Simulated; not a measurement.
The mean radii <r> (bohr) of the occupied orbitals of an atom or ion are listed with their occupations. Calculated with a radial shooting solver on a logarithmic mesh with Libxc functionals: scalar-relativistic Kohn-Sham, BP86, spin-unpolarised, spherical densities, finite nucleus; Fermi nuclear charge, rms radius of each element as measured or else 0.836 A^(1/3) + 0.57 fm.

| orbital | occ. | <r> |
|---|---|---|
| 1s | 2 | 0.01280 |
| 2s | 2 | 0.05371 |
| 2p | 6 | 0.05064 |
| 3s | 2 | 0.1387 |
| 3p | 6 | 0.1439 |
| 3d | 10 | 0.1312 |
| 4s | 2 | 0.2989 |
| 4p | 6 | 0.3237 |
| 4d | 10 | 0.3351 |
| 4f | 14 | 0.3274 |
| 5s | 2 | 0.6130 |
| 5p | 6 | 0.6915 |
| 5d | 10 | 0.8017 |
| 6s | 2 | 1.322 |
| 6p | 6 | 1.602 |
| 5f | 6 | 1.146 |

Name the element and its charge.

Answer. Z = 96, curium, charge +4: Cm4+ in [Rn] 5f6. The 1s radius gives Z: for a bare nucleus <r> = (2 gamma + 1)/(2Z) with gamma = sqrt(1 - (Z/c)^2), 0.01264 bohr for Z = 96, and screening makes it slightly larger (0.01280 here). The occupations add up to 92, and the charge is Z minus that.

Time and hardware: the calculation behind this took 0.23 s of wall time on one thread (processor not recorded).
